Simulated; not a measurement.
Starting geometry of a relaxation: Selenium dioxide (intended: SMILES O=[Se]=O), positions of O1 and Se2 exchanged.

```xyz
3

O     -0.0455     0.6030    -0.0107
Se    -1.2516    -0.3966     0.0218
O      1.2971    -0.2064    -0.0111
```
Charge 0, spin multiplicity 1.

**Question.** Where does a relaxation with PBE/def2-TZVP, restricted take it?

**Answer.** After 7 energy evaluations the energy has fallen by 34.6 kcal/mol and it keeps the bonding that the shown geometry already has, which is not the intended one. The end point (Cs): minimum.

Final geometry:
```xyz
3

O      0.1574     0.5011    -0.0111
Se    -1.4404    -0.4057     0.0241
O      1.2830    -0.0954    -0.0130
```

Another start of this set ends 71.6 kcal/mol lower at this level (the intended structure, SMILES O=[Se]=O; C2v). Bonds are judged by distance (1.2 times the sum of covalent radii, 1.32 for bridging hydrogen, 1.5 where pieces are held stiffly; atoms across a flat four-ring of two O, N, S or halogen bridges, and doubly bridged s-block atoms, are not joined).
